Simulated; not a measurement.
Reactions of CH7BOSSi (`O[SiH2]CBS`).

Computed with an electronic-structure code on PBE0-D4/def2-TZVP structures; ΔE is electronic, products minus reactants. CCSD(T)/CBS adds triple-zeta CCSD(T) − MP2 to the extrapolated MP2 energy (def2 sets, frozen cores). This one scheme is used for every species, atoms too. DFT in def2-TZVPP. No spin–orbit coupling; open shells (•) take unrestricted orbitals. Spin–orbit coupling would lower the free atoms: a little for B, C, O, S, Si. Each species was taken in one conformer, which may not be the lowest.

| reaction | PBE-D4 (kJ/mol) | PBE0-D4 (kJ/mol) |
| --- | --- | --- |
| `O[SiH2]CBS` + `N[SiH2][SiH3]` → `O[SiH2]N[SiH2][SiH3]` + `CBS` | -59 | -62 |
| `O[SiH2]CBS` → `[BH]S`• + `[CH2][SiH2]O`• | 447 | 446 |
| `O[SiH2]CBS` + H₂O → `O[SiH2]O` + `CBS` | -88 | -91 |
| `O[SiH2]CBS` + `CF` → `FCCBS` + `O[SiH3]` | 51 | 51 |
| `O[SiH2]CBS` + H₂ → `BC[SiH2]O` + H₂S | 89 | 83 |
| `O[SiH2]CBS` + `BS` → `BSBS` + `C[SiH2]O` | -36 | -36 |
| `O[SiH2]CBS` + CH₄ → `CBC[SiH2]O` + H₂S | 99 | 96 |
| `O[SiH2]CBS` + NH₃ → `N[SiH2]CBS` + H₂O | 35 | 35 |
| `O[SiH2]CBS` + `BO` → `BOCBS` + `O[SiH3]` | 109 | 112 |
| `O[SiH2]CBS` → B• + C• + 7 H• + O• + S• + Si• | 4373 | 4322 |

Problem. Give the CCSD(T)/CBS values in the same order. (An estimate is asked.)

Solution. The program gave: -67, 455, -96, 49, 78, -38, 93, 36, 112, 4328 kJ/mol.

Largest T1 diagnostic: 0.018, for `[BH]S`•.

Wall times of runs on species here (2 to 14 atoms): PBE-D4/def2-TZVPP single point (23 runs), 0.1 to 6 s each on 2 to 4 threads, plus one NVIDIA H100 GPU for one of the runs; PBE0-D4/def2-TZVP vibrational analysis (17 runs), 0.15 s to 3 min each on 2 to 4 threads. They ran on various AMD EPYC, Arm Neoverse and Intel Xeon processors (where recorded). Some hosts and some GPUs were shared with other jobs. The program was a development build.
